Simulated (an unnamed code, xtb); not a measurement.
# Relative energy of two structures of C2H5GaGe

Structure a: a singlet given by its coordinates. Structure b: a singlet given by its coordinates. Both are isolated molecules in the gas phase, relaxed with B3LYP/6-31G*.

a (Å):

```json
{"atom": "C", "x (Å)": "-0.7947", "y (Å)": "-1.1479", "z (Å)": "0.2879"}
{"atom": "C", "x (Å)": "-0.0904", "y (Å)": "-0.2762", "z (Å)": "1.0404"}
{"atom": "Ga", "x (Å)": "0.7207", "y (Å)": "0.9332", "z (Å)": "-1.0976"}
{"atom": "Ge", "x (Å)": "-0.4498", "y (Å)": "1.7172", "z (Å)": "1.3277"}
{"atom": "H", "x (Å)": "-1.6047", "y (Å)": "-0.8202", "z (Å)": "-0.3646"}
{"atom": "H", "x (Å)": "-0.6276", "y (Å)": "-2.2253", "z (Å)": "0.3183"}
{"atom": "H", "x (Å)": "-0.9704", "y (Å)": "1.8350", "z (Å)": "-0.2559"}
{"atom": "H", "x (Å)": "1.0391", "y (Å)": "2.0626", "z (Å)": "0.6473"}
{"atom": "H", "x (Å)": "0.6898", "y (Å)": "-0.7035", "z (Å)": "1.6764"}
```

Close contacts (Å): C1–C2 1.35, C2–Ge4 2.05, Ga3–Ge4 2.80, C1–H5 1.09, C1–H6 1.09, C2–H9 1.09, Ga3–H7 2.09, Ga3–H8 2.10, Ge4–H7 1.67, Ge4–H8 1.67.

b (Å):

```xyz
9

C     1.5610    0.6322    0.5331
C    -1.6646   -0.8630   -0.0918
Ga   -0.3370    1.1270    0.0991
Ge   -2.6792    0.7185   -0.3862
H     1.9854    0.0018   -0.2551
H    -0.6272   -1.1415    0.1445
H    -2.2392   -1.7919   -0.1705
H     2.1548    1.5492    0.6098
H     1.6113    0.0982    1.4877
```

Close contacts (Å): C1–Ga3 2.01, C2–Ga3 2.40, C2–Ge4 1.90, Ga3–Ge4 2.43, C1–H5 1.09, C1–H8 1.10, C1–H9 1.09, C2–H6 1.10, C2–H7 1.10.

Problem. Estimate E(b) − E(a) at the level CCSD(T)/def2-SVP + ΔMP2/def2-TZVPP.

Solution. Too close to call at this level: CCSD(T)/def2-SVP + ΔMP2/def2-TZVPP gives E(b) − E(a) = +1.30 kJ/mol.

Level by level:

```
                             level      geometry  E(b) − E(a) (kJ/mol)  departure from the last row (kJ/mol)  job, with rough time for the two
                      B3LYP/6-31G*  B3LYP/6-31G*                  +24.00                                +22.69             optimisation, 2.6 min
                       HF/def2-SVP  B3LYP/6-31G*                  +30.78                                +29.47           part of the CCSD(T) run
                      MP2/def2-SVP  B3LYP/6-31G*                  −11.77                                −13.08           part of the CCSD(T) run
                  CCSD(T)/def2-SVP  B3LYP/6-31G*                   +7.43                                 +6.12                      single point
CCSD(T)/def2-SVP + ΔMP2/def2-TZVPP  B3LYP/6-31G*                   +1.30                                                      single point, 68 s
```

The largest departure from CCSD(T)/def2-SVP + ΔMP2/def2-TZVPP is that of HF/def2-SVP, 29.47 kJ/mol. Levels run at GFN2-xTB geometries aren't shown. The last row adds to CCSD(T) the change of the MP2 difference between the two basis sets, here −6.12 kJ/mol.

With harmonic frequencies from B3LYP/6-31G* (ideal gas, rigid rotor, one conformer each, 298.15 K, 1 atm): on the last row, ΔE + ΔZPE = +10.71, ΔH = +13.53, ΔG = +6.83 kJ/mol.

The correlated steps freeze 20 core orbitals; the filled d shell of Ga and Ge is correlated, in a basis made for valence electrons. Mirror images aren't counted in ΔG. Run with the unnamed code; the last row on 2 threads of Intel(R) Xeon(R) Platinum 8375C CPU @ 2.90GHz (Ice Lake) on a shared host.

Cost: 14 timed runs behind this (inputs of 9 atoms), on 2 threads of Intel Xeon Platinum 8375C (Ice Lake). The machines were shared, and the unnamed code was a development build.
